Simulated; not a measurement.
Species: the radon ion Rn42+. Configuration: [Kr] 4d8. All-electron calculation, Dirac Kohn-Sham, PBE, spin-unpolarised, spherical densities, finite nucleus; open shells fill j = l - 1/2 first; Fermi nuclear charge, rms radius 5.6915 fm. Program: a radial shooting solver on a logarithmic mesh with Libxc functionals.

Normalised radial functions P(r) = r R(r) (large component), r in bohr:

```
   r/bohr * 3d3/2 (the largest magnitude, 2.65, reaches the edge; | marks zero)
 0.002365 *
 0.003055 *
 0.003946 *
 0.005097 *
 0.006584 *
 0.008505 |*
  0.01099 |*
  0.01419 | *
  0.01833 |   *
  0.02368 |     *
  0.03059 |          *
   0.0392 |                *
  0.05063 |                         *
  0.06541 |                                    *
  0.08449 |                                               *
   0.1091 |                                                      *
    0.141 |                                                     *
   0.1821 |                                           *
   0.2352 |                           *
   0.3039 |            *
   0.3925 |   *
    0.503 |*
   0.6498 *
   0.8394 *
    1.084 *
    1.401 *
    1.809 *
```

3d3/2: eigenvalue -4823.4 eV, 0 radial nodes, <r> = 0.146 bohr, 90 % of the charge inside 0.226 bohr.

Time and hardware: the calculation behind this took 0.1 s (wall time) on one thread (processor not recorded).
